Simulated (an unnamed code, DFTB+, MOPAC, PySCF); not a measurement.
Species: C4H8O, net charge 0, singlet state. SMILES: CC(C)C=O
Geometry: optimised at B3LYP-D3(BJ)/def2-TZVP (unnamed code).

Wanted: size of the dipole moment, in D. Conventions: dispersion terms only where a functional's name holds one; spin-orbit terms left out; non-relativistic; six Cartesian d functions in 6-31G* and its kin unless marked 5d; SCC-DFTB with the Slater-Koster set that CP2K ships; PM7 with its own dispersion and hydrogen-bond terms; LANL2DZ all-electron up to Ne. First-principles and DFTB rows: single points at B3LYP-D3(BJ) geometries (unnamed code). Semi-empirical rows: dipoles at the shared geometry.

| level | program | size of the dipole moment (D) |
|---|---|---|
| AM1 | MOPAC | 2.46 |
| PM6 | MOPAC | 3.13 |
| PM7 | MOPAC | 2.99 |
| SCC-DFTB | DFTB+ | 2.14 |
| SVWN5/6-31G* | unnamed code | 2.55 |
| PBE/6-31G* | unnamed code | 2.47 |
| B3LYP/STO-3G | unnamed code | 1.62 |
| B3LYP/LANL2DZ | unnamed code | 3.09 |
| B3LYP/6-31G* | unnamed code | 2.60 |
| M06-2X/6-31G* (5d) | PySCF | 2.63 |

No value to compare with is used here. The 10 habitual levels span 1.62 (B3LYP/STO-3G) to 3.13 D (PM6).

The levels are drawn from those run, B3LYP/6-31G* more often than the rest, none by its result; left out are runs that failed, that the program found above a lower state of the same kind, or whose <S^2> lies over 0.5 above the pure value.
